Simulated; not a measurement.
A set of 12 reactions (ligand exchange), with CCSD(T)/CBS values in kJ/mol:

```json
{"reaction": "`F[Si](Cl)(Cl)[SiH2]Cl` + HBr → `Cl[SiH2]Br` + `F[SiH](Cl)Cl`", "ΔE": "-103.3"}
{"reaction": "`O[SiH](S)P[SiH3]` + `[NH2][SbH2]` → `[SiH3]P[NH][SbH2]` + `O[SiH2]S`", "ΔE": "59.6"}
{"reaction": "`S/C=[CH]\\[GeH3]` + `N[SiH](O)F` → `O[SiH](F)[NH][GeH3]` + `C=CS`", "ΔE": "-17.8"}
{"reaction": "`C[CH](C)[Ge][Cl]` + CH₃OH → `C[O][Ge][Cl]` + `CCC`", "ΔE": "-119.9"}
{"reaction": "`COB(C)[SiH3]` + HCl → `CB([SiH3])Cl` + CH₃OH", "ΔE": "44.2"}
{"reaction": "`[OH][Ga]([Cl])[O][SiH3]` + H–F → `[F][Ga]([Cl])[O][SiH3]` + H₂O", "ΔE": "-16.4"}
{"reaction": "`P[SiH2]C1CC1` + `C[SiH2]O` → `C[SiH2]OP` + `[SiH3]C1CC1`", "ΔE": "35.6"}
{"reaction": "`F[CH2][GaH][I]` + H₂S → `F[CH2][GaH][SH]` + HI", "ΔE": "39.8"}
{"reaction": "`[AlH2][CH2][SiH2][GeH3]` + `[SiH3][SiH2]S` → `[SiH3][SiH2][S][GeH3]` + `[AlH2][CH2][SiH3]`", "ΔE": "-26.3"}
{"reaction": "`[SiH3][O][Sn][Br]` + H–F → `[F][Sn][Br]` + `O[SiH3]`", "ΔE": "-6.8"}
{"reaction": "`C[Si](C)(F)Cl` + H₂S → `C[Si](F)(S)Cl` + CH₄", "ΔE": "-56.2"}
{"reaction": "`[SiH3][GeH2][SiH2]Cl` + `BNC` → `BN(C)[SiH2]Cl` + `[SiH3][GeH3]`", "ΔE": "-28.5"}
```

Isolated molecules relaxed with PBE0-D4/def2-TZVP; ΔE leaves out vibrations. CCSD(T)/CBS is the MP2 limit (def2-TZVPP, def2-QZVPP) plus CCSD(T) − MP2 in def2-TZVPP, frozen cores. This one scheme is used for every species. Functionals use def2-TZVPP. B3LYP here is the variant with VWN-RPA as its local correlation; programs differ in this. def2 core potentials past Kr. For Br, Ga, Ge, I, Sb, Sn outer-core shells are correlated without core-valence functions, which leaves a few kJ/mol of doubt a bond. Scalar relativity is left out up to krypton. One conformer a species, not always the lowest.

Task: Give the mean, mean absolute and largest difference (level minus CCSD(T)/CBS, kJ/mol) for: PBE-D4, r2SCAN-D4, B3LYP-D4, ωB97M-V, B2PLYP, PBE0, B3LYP, MP2/def2-TZVPP, CCSD/def2-TZVPP, CCSD(T)/def2-TZVPP, MP2/def2-QZVPP, HF/CBS(def2), MP2/CBS(def2), CCSD/CBS(def2). (Estimate.)

Result: the program gave:
```json
{"level": "PBE-D4", "mean": "3.5", "mean absolute": "8.8", "largest": "19.8"}
{"level": "r2SCAN-D4", "mean": "-0.9", "mean absolute": "5.7", "largest": "-13.3"}
{"level": "B3LYP-D4", "mean": "-2.6", "mean absolute": "5.4", "largest": "-12.0"}
{"level": "ωB97M-V", "mean": "-2.8", "mean absolute": "3.4", "largest": "-10.8"}
{"level": "B2PLYP", "mean": "-4.8", "mean absolute": "4.9", "largest": "-16.4"}
{"level": "PBE0", "mean": "0.9", "mean absolute": "6.2", "largest": "-14.7"}
{"level": "B3LYP", "mean": "-5.7", "mean absolute": "7.1", "largest": "-21.6"}
{"level": "MP2/def2-TZVPP", "mean": "-1.4", "mean absolute": "3.1", "largest": "-8.2"}
{"level": "CCSD/def2-TZVPP", "mean": "-1.5", "mean absolute": "2.9", "largest": "-4.7"}
{"level": "CCSD(T)/def2-TZVPP", "mean": "-0.2", "mean absolute": "2.1", "largest": "3.8"}
{"level": "MP2/def2-QZVPP", "mean": "-1.6", "mean absolute": "3.5", "largest": "-8.7"}
{"level": "HF/CBS(def2)", "mean": "-13.7", "mean absolute": "16.8", "largest": "-28.4"}
{"level": "MP2/CBS(def2)", "mean": "-1.1", "mean absolute": "4.1", "largest": "-9.9"}
{"level": "CCSD/CBS(def2)", "mean": "-1.3", "mean absolute": "1.9", "largest": "-3.6"}
```

The largest T1 diagnostic in the set is 0.015, for `C[O][Ge][Cl]` (customary mark 0.02).

CCSD(T)/CBS is a level of theory with its own doubt, and the functionals carry their triple-zeta basis error, so these figures describe this set and don't rank the functionals.

Wall-clock times of runs on species here (2 to 14 atoms): PBE-D4/def2-TZVPP single point (45 runs), 0.2 to 4.9 s each on 2 to 4 threads; B3LYP-D4/def2-TZVPP single point (45 runs), 0.25 to 10 s each on 2 to 4 threads; B97M-V/def2-TZVPP single point (40 runs), 0.45 to 19 s each on 2 to 4 threads; wB97M-V/def2-TZVPP single point (45 runs), 0.55 to 20 s each on 2 to 4 threads; PBE0-D4/def2-TZVP relaxation (45 runs), 0.6 s to 4.2 min each on 2 to 4 threads, plus one NVIDIA H100 GPU for 2 of the runs; PBE0-D4/def2-TZVP vibrational analysis (40 runs), 0.8 s to 7.9 min each on 2 to 4 threads, plus one NVIDIA H100 GPU for one of the runs. They ran on various AMD EPYC, Arm Neoverse and Intel Xeon processors (where recorded). Some hosts and some GPUs were shared with other jobs. The program was a development build.
